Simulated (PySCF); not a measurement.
Screening by computed properties: pick the candidate that meets the target.

Species are written as SMILES; each is one conformer at its optimised geometry, gas phase, non-relativistic unless stated; the electronic structure was computed with PySCF and density fitting.

The conformers computed, where there is a choice (atom-mapped SMILES and torsion angles):
- `[CH3:1][B:2]([CH3:3])[SiH2:4][Se:5][SiH3:6]`: C1–B2–Si4–Se5 -14°, B2–Si4–Se5–Si6 -175°

The conformers of `C=CC[C@@H]1CBCCC1` and `B1CCC[C@@H](C2CC2)C1` aren't listed.

Task: Wanted: lowest triplet excitation (Tamm–Dancoff) between 3.5 eV and 5 eV (TDA CAM-B3LYP/def2-SVPD) and HOMO energy below -8.3 eV (CAM-B3LYP/def2-SVPD), at PBE0-D3(BJ)/def2-SVP geometries. Which candidate meets both?
A. `B1CCC[C@@H](C2CC2)C1`
B. `c1(F)p(c(c(F)c1C)C)C`
C. `CB(C)[SiH2][Se][SiH3]`
D. `C=CC[C@@H]1CBCCC1`

Result: D. Computed values:
```csv
species,lowest triplet excitation (Tamm–Dancoff),HOMO energy
c1(F)p(c(c(F)c1C)C)C,2.90 eV,-7.57 eV
CB(C)[SiH2][Se][SiH3],4.00 eV,-8.01 eV
C=CC[C@@H]1CBCCC1,4.35 eV,-8.64 eV
B1CCC[C@@H](C2CC2)C1,5.33 eV,-9.05 eV
```

Run times: 4 timed runs behind this (TDDFT CAM-B3LYP/def2-SVPD; inputs of 17 to 24 atoms) took 7.1 to 12 min of wall time each, on one thread of Arm Neoverse N1 or Arm Neoverse V2. The hosts were shared, so the times are rough.
